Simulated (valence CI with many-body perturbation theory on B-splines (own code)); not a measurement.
## Fm⁸⁵⁺: electric-dipole lines

Calculated by configuration interaction combined with many-body perturbation theory (CI+MBPT): five valence electrons over a frozen Dirac-Fock core [Ne], a basis of 9 s, 9 p, 8 d, 6 f, 3 g, 1 h functions for each j, with the one-electron correlation potential Σ1, the two-electron term Σ2, the three-electron term Σ3, Breit, model QED; selected CI, second order for the rest (own B-spline code, finite nucleus).

No measured spectrum was set against this ion. As an estimate, large intervals hold to a few tenths of a per cent, small ones and those within an open d or f shell to about a per cent. Among the levels kept, up to 620 cm⁻¹ of a level comes from second order outside the variational space, and about a tenth of that is noise between levels of different J, which matters for small intervals.

Lines 101 to 150 of 225 in falling wavelength, among levels below 2709.0 eV, chosen from the strongest by gf and those to the six lowest levels. Wavelengths and rates use the calculated energies. Electric multipoles are in the length gauge, E1 and E2 with the static RPA response of the core. Weak lines are less certain than strong ones. Lines between different terms over intervals too small for the method are left out, as are lines whose strength nearly cancels. The highest levels of a list are the least certain.

Levels are named by their leading jj configuration (3d3/2^4 stands for four electrons in 3d with j = 3/2), which in mixed levels can hold well under half, so a name can repeat and another be missing. Letters in brackets count levels of one name in rising energy.

```tsv
λ vac (nm)	Upper	Lower	A (s⁻¹)	S (a.u.) with core polarisation	S without
2.114	(3s 3p1/2^2 3p3/2 3d5/2) J=7/2 [a]	(3s^2 3p1/2 3p3/2 3d3/2) J=5/2 [b]	4.82e+10	1.80e-03	1.81e-03
2.053	(3s 3p1/2^2 3p3/2 3d5/2) J=1/2	(3s^2 3p1/2 3p3/2 3d3/2) J=1/2 [b]	1.38e+11	1.18e-03	1.19e-03
2.051	(3s^2 3p1/2 3d3/2 3d5/2) J=5/2 [b]	(3s^2 3p1/2 3p3/2 3d3/2) J=3/2 [c]	4.72e+10	1.20e-03	1.22e-03
2.047	(3s 3p1/2^2 3p3/2 3d5/2) J=7/2 [b]	(3s^2 3p1/2 3p3/2 3d3/2) J=5/2 [b]	7.91e+10	2.68e-03	2.70e-03
1.958	(3s^2 3p1/2 3d3/2 3d5/2) J=5/2 [b]	(3s^2 3p1/2 3p3/2 3d3/2) J=5/2 [b]	3.17e+10	7.06e-04	7.12e-04
1.934	(3s^2 3p1/2 3p3/2 3d5/2) J=3/2 [a]	(3s^2 3p1/2 3p3/2^2) J=1/2	9.34e+09	1.33e-04	1.35e-04
1.925	(3s^2 3p1/2 3p3/2 3d5/2) J=7/2 [a]	(3s^2 3p1/2 3p3/2^2) J=5/2	4.80e+09	1.35e-04	1.36e-04
1.912	(3s 3p1/2^2 3p3/2 3d5/2) J=3/2 [a]	(3s^2 3p1/2 3p3/2 3d3/2) J=3/2 [b]	7.53e+10	1.04e-03	1.05e-03
1.879	(3s 3p1/2^2 3p3/2 3d5/2) J=3/2 [a]	(3s 3p1/2^2 3p3/2^2) J=1/2	8.41e+10	1.10e-03	1.11e-03
1.866	(3s^2 3p1/2 3p3/2 3d5/2) J=3/2 [a]	(3s^2 3p1/2 3p3/2^2) J=5/2	1.10e+11	1.41e-03	1.42e-03
1.852	(3s^2 3p1/2 3p3/2 3d5/2) J=5/2 [a]	(3s^2 3p1/2 3p3/2^2) J=5/2	6.52e+11	1.23e-02	1.24e-02
1.847	(3s 3p1/2^2 3p3/2 3d5/2) J=3/2 [a]	(3s^2 3p1/2 3p3/2 3d3/2) J=3/2 [a]	4.13e+11	5.14e-03	5.18e-03
1.844	(3s^2 3p1/2 3d3/2 3d5/2) J=7/2 [a]	(3s^2 3p1/2 3p3/2 3d3/2) J=7/2	3.19e+11	7.89e-03	7.96e-03
1.836	(3s^2 3p1/2 3d3/2 3d5/2) J=5/2 [c]	(3s^2 3p1/2 3p3/2 3d3/2) J=3/2 [c]	1.41e+12	2.58e-02	2.61e-02
1.824	(3s^2 3p1/2 3p3/2 3d5/2) J=3/2 [a]	(3s^2 3p1/2 3p3/2^2) J=3/2	9.44e+11	1.13e-02	1.14e-02
1.817	(3s^2 3p1/2 3d3/2 3d5/2) J=5/2 [b]	(3s^2 3p1/2 3p3/2 3d3/2) J=7/2	4.57e+10	8.11e-04	8.19e-04
1.811	(3s 3p1/2^2 3p3/2 3d5/2) J=3/2 [b]	(3s^2 3p1/2 3p3/2 3d3/2) J=3/2 [b]	5.40e+10	6.33e-04	6.38e-04
1.810	(3s^2 3p1/2 3p3/2 3d5/2) J=5/2 [a]	(3s^2 3p1/2 3p3/2^2) J=3/2	3.49e+11	6.13e-03	6.18e-03
1.809	(3s 3p1/2^2 3p3/2 3d5/2) J=5/2	(3s 3p1/2^2 3p3/2^2) J=5/2	1.01e+12	1.76e-02	1.78e-02
1.807	(3s^2 3p1/2 3d3/2 3d5/2) J=5/2 [a]	(3s^2 3p1/2 3p3/2 3d3/2) J=5/2 [a]	3.12e+11	5.46e-03	5.51e-03
1.807	(3s^2 3p1/2^2 3d5/2) J=5/2	(3s^2 3p1/2^2 3p3/2) J=3/2	1.46e+12	2.55e-02	2.57e-02
1.804	(3s 3p1/2^2 3p3/2 3d5/2) J=3/2 [b]	(3s^2 3p1/2 3p3/2 3d3/2) J=1/2 [a]	3.23e+11	3.74e-03	3.78e-03
1.803	(3s^2 3p1/2 3p3/2 3d5/2) J=3/2 [b]	(3s^2 3p1/2 3p3/2^2) J=1/2	1.44e+12	1.67e-02	1.68e-02
1.802	(3s^2 3p1/2 3d3/2 3d5/2) J=3/2 [b]	(3s^2 3p1/2 3p3/2 3d3/2) J=3/2 [c]	3.59e+11	4.14e-03	4.18e-03
1.801	(3s^2 3p1/2 3d3/2 3d5/2) J=5/2 [b]	(3s^2 3p1/2 3p3/2 3d3/2) J=3/2 [b]	1.20e+12	2.07e-02	2.09e-02
1.800	(3s^2 3p1/2 3d3/2 3d5/2) J=7/2 [a]	(3s^2 3p1/2 3p3/2 3d3/2) J=5/2 [a]	1.21e+12	2.78e-02	2.81e-02
1.795	(3s^2 3p1/2 3d3/2 3d5/2) J=9/2	(3s^2 3p1/2 3p3/2 3d3/2) J=7/2	1.52e+12	4.33e-02	4.36e-02
1.793	(3s^2 3p1/2 3p3/2 3d5/2) J=1/2	(3s^2 3p1/2 3p3/2^2) J=1/2	1.84e+12	1.04e-02	1.05e-02
1.792	(3s^2 3p1/2 3p3/2 3d5/2) J=5/2 [b]	(3s^2 3p1/2 3p3/2^2) J=5/2	5.30e+11	9.03e-03	9.12e-03
1.791	(3s 3p1/2^2 3p3/2 3d5/2) J=1/2	(3s 3p1/2^2 3p3/2^2) J=1/2	1.37e+12	7.77e-03	7.84e-03
1.789	(3s^2 3p1/2 3d3/2 3d5/2) J=3/2 [a]	(3s^2 3p1/2 3p3/2 3d3/2) J=3/2 [b]	8.09e+11	9.15e-03	9.23e-03
1.784	(3s^2 3p1/2 3d3/2 3d5/2) J=3/2 [b]	(3s^2 3p1/2 3p3/2 3d3/2) J=1/2 [b]	1.12e+12	1.26e-02	1.27e-02
1.783	(3s 3p1/2^2 3p3/2 3d5/2) J=7/2 [a]	(3s 3p1/2^2 3p3/2^2) J=5/2	1.55e+12	3.46e-02	3.49e-02
1.783	(3s^2 3p1/2 3d3/2 3d5/2) J=3/2 [a]	(3s^2 3p1/2 3p3/2 3d3/2) J=1/2 [a]	4.91e+11	5.49e-03	5.54e-03
1.781	(3s 3p1/2^2 3p3/2 3d5/2) J=3/2 [b]	(3s 3p1/2^2 3p3/2^2) J=1/2	9.27e+11	1.03e-02	1.04e-02
1.776	(3s^2 3p1/2 3p3/2 3d5/2) J=7/2 [b]	(3s^2 3p1/2 3p3/2^2) J=5/2	2.52e+12	5.57e-02	5.62e-02
1.775	(3s^2 3p1/2 3d3/2 3d5/2) J=5/2 [a]	(3s^2 3p1/2 3p3/2 3d3/2) J=3/2 [a]	1.66e+12	2.75e-02	2.78e-02
1.775	(3s^2 3p1/2 3d3/2 3d5/2) J=1/2	(3s^2 3p1/2 3p3/2 3d3/2) J=3/2 [b]	3.30e+11	1.82e-03	1.84e-03
1.774	(3s^2 3p1/2 3d3/2 3d5/2) J=5/2 [b]	(3s^2 3p1/2 3p3/2 3d3/2) J=5/2 [a]	4.11e+11	6.81e-03	6.87e-03
1.769	(3s^2 3p1/2 3d3/2 3d5/2) J=1/2	(3s^2 3p1/2 3p3/2 3d3/2) J=1/2 [a]	1.35e+12	7.38e-03	7.44e-03
1.767	(3s 3p1/2^2 3p3/2 3d5/2) J=3/2 [a]	(3s 3p1/2^2 3p3/2^2) J=5/2	2.23e+11	2.42e-03	2.44e-03
1.763	(3s^2 3p1/2 3d3/2 3d5/2) J=3/2 [a]	(3s^2 3p1/2 3p3/2 3d3/2) J=5/2 [a]	2.03e+11	2.19e-03	2.21e-03
1.762	(3s 3p1/2^2 3p3/2 3d5/2) J=1/2	(3s^2 3p1/2 3p3/2 3d3/2) J=3/2 [a]	1.24e+11	6.68e-04	6.73e-04
1.762	(3s^2 3p1/2 3d3/2 3d5/2) J=5/2 [c]	(3s^2 3p1/2 3p3/2 3d3/2) J=5/2 [b]	1.72e+11	2.79e-03	2.81e-03
1.761	(3s^2 3p1/2 3d3/2 3d5/2) J=3/2 [a]	(3s 3p1/2^2 3p3/2^2) J=1/2	1.10e+11	1.19e-03	1.20e-03
1.757	(3s^2 3p1/2 3d3/2 3d5/2) J=7/2 [b]	(3s^2 3p1/2 3p3/2 3d3/2) J=5/2 [b]	1.58e+12	3.39e-02	3.42e-02
1.753	(3s^2 3p1/2 3p3/2 3d5/2) J=5/2 [b]	(3s^2 3p1/2 3p3/2^2) J=3/2	2.51e+12	4.00e-02	4.04e-02
1.753	(3s 3p1/2^2 3p3/2 3d5/2) J=3/2 [b]	(3s^2 3p1/2 3p3/2 3d3/2) J=3/2 [a]	1.35e+11	1.43e-03	1.45e-03
1.744	(3s^2 3p1/2 3d3/2 3d5/2) J=5/2 [b]	(3s^2 3p1/2 3p3/2 3d3/2) J=3/2 [a]	1.61e+11	2.52e-03	2.54e-03
1.743	(3s^2 3p1/2 3p3/2 3d5/2) J=3/2 [b]	(3s^2 3p1/2 3p3/2^2) J=5/2	2.21e+11	2.31e-03	2.33e-03
```

Time and hardware: the calculation behind this needed 5 min of wall time on one thread of Arm Neoverse N1. The host was shared, so the time is rough.
